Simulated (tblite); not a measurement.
Compound: C4H11AlBF.
SMILES with atom numbers: `[BH2:1][C@H:2]([AlH:3][F:4])[CH:5]([CH3:6])[CH3:7]` (hydrogens: H8, H9 on B1; H10 on C2; H11 on Al3; H12 on C5; H13, H14, H15 on C6; H16, H17, H18 on C7)

Computed with GFN2-xTB (tblite), gas phase: L-BFGS steps from a force-field or distance-geometry start until the largest atomic force falls under 0.01 eV/Å.

The end geometry, which sets the zero of energy:
```
atom  x, y, z in Å
B1      1.2728   -1.6852    0.0640
C2      0.5783   -0.5311   -0.6377
Al3     1.8437    0.5063    0.6166
F4      3.3517    0.9415    0.1048
C5     -0.8821   -0.1207   -0.5281
C6     -1.0453    1.3459   -0.9234
C7     -1.4226   -0.3400    0.8804
H8      2.3574   -1.9848   -0.3078
H9      0.8033   -2.2696    0.9689
H10     0.9832   -0.2573   -1.6235
H11     1.5009    1.1571    1.9583
H12    -1.4658   -0.7320   -1.2302
H13    -0.6854    1.5190   -1.9362
H14    -2.0866    1.6583   -0.8721
H15    -0.4589    1.9700   -0.2397
H16    -0.7843    0.1813    1.5962
H17    -2.4368    0.0441    0.9678
H18    -1.4321   -1.3965    1.1300
```

**Question.** These geometries come from the run, each turned onto the end geometry. Order them by energy, lowest first.
A.
```
atom  x, y, z in Å
B1      1.2716   -1.6996   -0.0083
C2      0.5989   -0.4910   -0.6456
Al3     1.8169    0.4907    0.6950
F4      3.3837    0.8307    0.3152
C5     -0.8715   -0.1147   -0.5250
C6     -1.0923    1.3269   -0.9787
C7     -1.3677   -0.2943    0.9057
H8      2.3569   -1.9959   -0.3721
H9      0.7810   -2.3233    0.8575
H10     1.0029   -0.1703   -1.6192
H11     1.4354    1.1565    2.0178
H12    -1.4510   -0.7780   -1.1807
H13    -0.8367    1.4559   -2.0283
H14    -2.1291    1.6273   -0.8463
H15    -0.4553    1.9920   -0.3868
H16    -0.7126    0.2526    1.5872
H17    -2.3801    0.0839    1.0156
H18    -1.3596   -1.3430    1.1852
```
B.
```
atom  x, y, z in Å
B1      1.1999   -1.9354   -0.1825
C2      0.6719   -0.5340   -0.5855
Al3     1.7243    0.7591    0.5739
F4      3.3642    0.7468    0.7424
C5     -0.7976   -0.0904   -0.4306
C6     -0.9692    1.3676   -0.8555
C7     -1.3315   -0.2800    0.9835
H8      2.0178   -2.4011   -0.8970
H9      0.8097   -2.5424    0.7519
H10     0.9509   -0.3943   -1.6430
H11     1.1158    1.8357    1.4924
H12    -1.3655   -0.7378   -1.1127
H13    -0.4280    1.5756   -1.7768
H14    -2.0157    1.6324   -0.9979
H15    -0.5620    2.0144   -0.0777
H16    -1.1673    0.6042    1.5986
H17    -2.3921   -0.5028    0.9360
H18    -0.8343   -1.1111    1.4689
```
C.
```
atom  x, y, z in Å
B1      1.2703   -1.7482   -0.0803
C2      0.6094   -0.4853   -0.6104
Al3     1.8100    0.5461    0.6966
F4      3.4191    0.7877    0.4185
C5     -0.8686   -0.1305   -0.4948
C6     -1.0838    1.3011   -0.9780
C7     -1.3702   -0.2729    0.9400
H8      2.3787   -1.9761   -0.4173
H9      0.7306   -2.4744    0.6673
H10     1.0223   -0.1256   -1.5638
H11     1.3810    1.3044    1.9546
H12    -1.4489   -0.7989   -1.1452
H13    -0.8316    1.3997   -2.0323
H14    -2.1188    1.6115   -0.8509
H15    -0.4326    1.9688   -0.4033
H16    -0.7322    0.3142    1.5986
H17    -2.3906    0.0913    1.0238
H18    -1.3527   -1.3068    1.2651
```
D.
```
atom  x, y, z in Å
B1      1.0561   -1.8791   -0.1027
C2      0.7702   -0.3619   -0.4687
Al3     1.9213    0.8875    0.6479
F4      3.5261    0.5232    0.7900
C5     -0.7538   -0.0786   -0.4755
C6     -1.0109    1.3838   -0.8204
C7     -1.4158   -0.4561    0.8526
H8      1.0561   -2.6859   -0.9487
H9      1.2406   -2.2166    1.0072
H10     1.0933   -0.2065   -1.5171
H11     1.6563    2.1818    1.4439
H12    -1.1972   -0.6938   -1.2682
H13    -0.7262    1.5963   -1.8497
H14    -2.0589    1.6454   -0.6839
H15    -0.4027    2.0082   -0.1638
H16    -1.6862    0.4334    1.4102
H17    -2.3294   -1.0169    0.6733
H18    -0.7477   -1.0576    1.4620
```
E.
```
atom  x, y, z in Å
B1      1.1889   -1.8906   -0.1593
C2      0.6387   -0.5326   -0.6218
Al3     1.7641    0.6494    0.6042
F4      3.4099    0.7300    0.6473
C5     -0.8276   -0.1021   -0.4726
C6     -1.0278    1.3522   -0.8906
C7     -1.3055   -0.2702    0.9707
H8      2.2605   -2.2467   -0.5270
H9      0.6281   -2.6227    0.5680
H10     1.0146   -0.2639   -1.6255
H11     1.2103    1.6938    1.5828
H12    -1.4485   -0.7268   -1.1317
H13    -0.5671    1.5506   -1.8520
H14    -2.0894    1.5675   -0.9601
H15    -0.5805    2.0300   -0.1613
H16    -0.9990    0.5893    1.5675
H17    -2.3897   -0.3344    1.0263
H18    -0.8886   -1.1664    1.4235
```

**Answer.** A (0.011 eV), C (0.028 eV), E (0.149 eV), B (0.303 eV), D (0.673 eV).

In the order of the answer:

| step | E above end (eV) | largest force (eV/Å) | rms force component (eV/Å) | rms distance from end (Å) | rms bond change (Å) | bond most changed (Å) |
| --- | --- | --- | --- | --- | --- | --- |
| 97 | 0.011 | 0.09 | 0.025 | 0.109 | 0.002 | B1–C2 +0.004 |
| 85 | 0.028 | 0.12 | 0.036 | 0.173 | 0.003 | C2–Al3 -0.009 |
| 47 | 0.149 | 0.28 | 0.085 | 0.360 | 0.008 | C2–Al3 -0.020 |
| 37 | 0.303 | 0.35 | 0.100 | 0.452 | 0.013 | B1–C2 +0.032 |
| 19 | 0.673 | 0.25 | 0.068 | 0.675 | 0.020 | B1–C2 +0.068 |

What follows is the cost of the whole relaxation. The run took 0.83 s of wall time on Arm Neoverse V2, one thread, shared host with 96 logical CPUs at a one-minute load of 32.
